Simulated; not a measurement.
Db V, 101 electrons, occupied as [Rn] 5f14 6d1 (the NIST ground configuration).

All-electron calculation, scalar-relativistic Kohn-Sham, LDA (Slater exchange, Perdew-Wang correlation), spin-unpolarised, spherical densities, finite nucleus; Fermi nuclear charge, rms radius 5.96 fm (estimated from 0.836 A^(1/3) + 0.57 fm). Program: a radial shooting solver on a logarithmic mesh with Libxc functionals.

Energy parts (hartree):
| part | energy |
|---|---|
| total | -39426.5549 |
| kinetic | 49602.7391 |
| electron-nucleus | -102644.5842 |
| Hartree | 14198.9759 |
| exchange-correlation | -583.6857 |

Orbitals (lengths in bohr, moments of r in powers of bohr; r(max) is where P^2 peaks; r(90%) holds 90 % of the orbital's charge):
| orbital | occ. | eigenvalue (hartree) | <r^2> | r(90%) | r(max) |
|---|---|---|---|---|---|
| 1s | 2 | -5936.977 | 0.0001758 | 0.0208 | 0.006220 |
| 2s | 2 | -1172.943 | 0.002578 | 0.0730 | 0.03883 |
| 2p | 6 | -920.1349 | 0.002516 | 0.0743 | 0.03477 |
| 3s | 2 | -309.3719 | 0.01662 | 0.177 | 0.1112 |
| 3p | 6 | -241.1810 | 0.01902 | 0.192 | 0.1176 |
| 3d | 10 | -193.8076 | 0.01607 | 0.181 | 0.09688 |
| 4s | 2 | -85.86366 | 0.07478 | 0.368 | 0.2464 |
| 4p | 6 | -63.72224 | 0.09137 | 0.409 | 0.2704 |
| 4d | 10 | -45.68005 | 0.09852 | 0.431 | 0.2729 |
| 4f | 14 | -28.02226 | 0.09109 | 0.429 | 0.2314 |
| 5s | 2 | -21.71771 | 0.2967 | 0.725 | 0.4959 |
| 5p | 6 | -14.47571 | 0.3898 | 0.836 | 0.5603 |
| 5d | 10 | -8.12808 | 0.5164 | 0.977 | 0.6209 |
| 6s | 2 | -4.55531 | 1.363 | 1.56 | 1.020 |
| 6p | 6 | -2.80471 | 2.141 | 1.98 | 1.242 |
| 5f | 14 | -2.33358 | 0.9446 | 1.39 | 0.7220 |
| 6d | 1 | -1.41451 | 4.277 | 2.85 | 1.677 |

The highest occupied level is 6d at -38.491 eV. The electron density at the nucleus is 2.126e+07 e/bohr^3 (large components only). The density falls to 0.001 e/bohr^3 at r = 3.25 bohr. Summed over all electrons, <r^2> = 44.46 bohr^2, which gives a Langevin (diamagnetic) susceptibility term of -35.2 x 10^-6 cm^3/mol.

The run behind this took 0.18 s (wall time) on one thread (processor not recorded).
